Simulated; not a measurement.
Reactions of `C=NC(F)[SiH3]`.

Isolated molecules relaxed with PBE0-D4/def2-TZVP; ΔE leaves out vibrations. CBS: MP2 limit from def2 TZ/QZ plus the TZ coupled-cluster correction, frozen cores. This one scheme is used for every species. Double bonds are as drawn, so ΔE can hold a change between cis and trans. DFT in def2-TZVPP. For Ga, Ge, Se outer-core shells are correlated without core-valence functions, which leaves a few kJ/mol of doubt a bond. Scalar relativity is left out up to krypton. Each species was taken in one conformer, which may not be the lowest.

```tsv
reaction	PBE0-D4 (kJ/mol)	PBE-D4 (kJ/mol)	CCSD(T)/CBS(def2) (kJ/mol)
`C=NC(F)[SiH3]` + `OBN[SiH3]` → `OBN([SiH3])[SiH3]` + `C=NCF`	-62	-55	-69
`C=NC(F)[SiH3]` → `C/C(F)=N/[SiH3]`	-142	-136	-140
`C=NC(F)[SiH3]` → `C[SiH2]/N=C/F`	-159	-153	-158
`C=NC(F)[SiH3]` + CH₃OH → `C=NC(F)OC` + SiH₄	14	19	15
`C=NC(F)[SiH3]` + `[GaH2][SeH]` → `[SiH3][Se][GaH2]` + `C=NCF`	-85	-78	-86
`C=NC(F)[SiH3]` + `C=CCl` → `[SiH3]/C=C/Cl` + `C=NCF`	-26	-22	-26
`C=NC(F)[SiH3]` + `[AlH3]` → `C=N[CH]([AlH2])[SiH3]` + H–F	-78	-75	-85
`C=NC(F)[SiH3]` + `[F][GeH]([F])[Cl]` → `[F][Ge]([F])([SiH3])[Cl]` + `C=NCF`	-51	-52	-46
`C=NC(F)[SiH3]` + `NC(=O)S` → `O=C(S)N[SiH3]` + `C=NCF`	-66	-59	-75
`C=NC(F)[SiH3]` → `C[Si@@H]1N[C@H]1F`	-71	-64	-57
```

Largest T1 diagnostic: 0.015, for `NC(=O)S`.

Wall times of runs on species here (2 to 13 atoms): PBE-D4/def2-TZVPP single point (21 runs), 0.2 to 3.6 s each; PBE0-D4/def2-TZVP vibrational analysis (18 runs), 1.2 s to 3.1 min each. They ran on 2 to 4 threads of various Arm Neoverse and Intel Xeon processors (where recorded). Some hosts were shared, and the program was a development build.
